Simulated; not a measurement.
All-electron atom: Fr65+ in [Ar] 3d4. All-electron calculation, scalar-relativistic Kohn-Sham, PBE, spin-unpolarised, spherical densities, point nucleus. Program: a radial shooting solver on a logarithmic mesh with Libxc functionals.

Normalised radial functions P(r) = r R(r), r in bohr:

```
   r/bohr * 1s, o 2s, + 2p (the largest magnitude, 7.23, reaches the edge; | marks zero, & curves that meet)
 0.001106                             +   o      *
 0.001227                             +   o      *
 0.001373                             +    o      *
 0.001523                             +    o       *
  0.00169                             +    o        *
  0.00189                             +     o        *
 0.002097                             +     o         *
 0.002346                             +     o          *
 0.002603                             |+     o          *
 0.002911                             |+     o           *
  0.00323                             |+     o            *
 0.003613                             |+      o            *
 0.004009                             |+      o             *
 0.004449                             |+      o              *
 0.004976                             | +     o               *
 0.005521                             | +     o                *
 0.006176                             | +      o                *
 0.006853                             |  +    o                 *
 0.007665                             |  +    o                  *
 0.008505                             |  +    o                  *
 0.009513                             |   +  o                   *
  0.01056                             |    + o                   *
  0.01171                             |    +o                   *
   0.0131                             |    o+                  *
  0.01454                             |  o   +                *
  0.01626                             | o     +              *
  0.01804                             o        +           *
  0.02018                           o |         +        *
  0.02239                         o   |          +     *
  0.02504                       o     |           +  *
  0.02779                     o       |            &
  0.03083                   o         |          *  +
  0.03449                 o           |        *    +
  0.03827                o            |      *       +
   0.0428              o              |    *         +
   0.0475              o              |   *          +
  0.05312             o               | *            +
  0.05895              o              | *           +
  0.06593               o             |*           +
  0.07316                o            |*          +
  0.08118                  o          *         +
   0.0908                    o        *       +
   0.1007                     o       *      +
   0.1127                       o     *    +
    0.125                         o   *   +
   0.1399                          o  *  +
   0.1552                           o * +
   0.1736                            o*+
   0.1926                            o*+
   0.2137                             &
    0.239                             &
   0.2652                             &
   0.2967                             &
   0.3292                             &
   0.3682                             &
   0.4086                             &
    0.457                             &
   0.5071                             &
```

1s: eigenvalue -106274 eV, 0 radial nodes, <r> = 0.0148 bohr, 90 % of the charge inside 0.0272 bohr. 2s: eigenvalue -23290 eV, 1 radial node at r = 0.0183 bohr, <r> = 0.0618 bohr, 90 % of the charge inside 0.0963 bohr. 2p: eigenvalue -20428 eV, 0 radial nodes, <r> = 0.0568 bohr, 90 % of the charge inside 0.0926 bohr.

The run behind this needed 0.08 s of wall time on one thread (processor not recorded).
